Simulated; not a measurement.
Spin polarisation of the 5f9 shell in Cf3+. Start: [Rn] 5f(up 4.5, down 4.5); electrons of 5f are moved from spin down to spin up, other shells keep equal spins. Method: scalar-relativistic Kohn-Sham, BLYP, spin-polarised, spherical densities, finite nucleus; Fermi nuclear charge, rms radius of each element as measured or else 0.836 A^(1/3) + 0.57 fm; computed with a radial shooting solver on a logarithmic mesh with Libxc functionals.

\begin{tabular}{lrrrr}
moment (Bohr magnetons) & E - E(0) (eV) & e(5f up) (eV) & e(5f down) (eV) & 6p down minus up (eV) \\ \hline
0 & 0.000 & -32.658 & -32.658 & 0.000 \\
1 & -0.147 & -32.943 & -32.355 & 0.374 \\
2 & -0.587 & -33.208 & -32.034 & 0.747 \\
3 & -1.321 & -33.454 & -31.695 & 1.119 \\
4 & -2.346 & -33.680 & -31.339 & 1.490 \\
5 & -3.662 & -33.886 & -30.966 & 1.859 \\
\end{tabular}

At moment 5 the spin-polarisation energy is -3.662 eV and the 5f exchange splitting 2.920 eV, that is 0.584 eV per Bohr magneton; E = -I m^2/4 would give I = 0.586 eV.

Cost: 6 timed runs behind this took 0.48 to 0.7 s of wall time each (median 0.51 s), on one thread (processor not recorded).
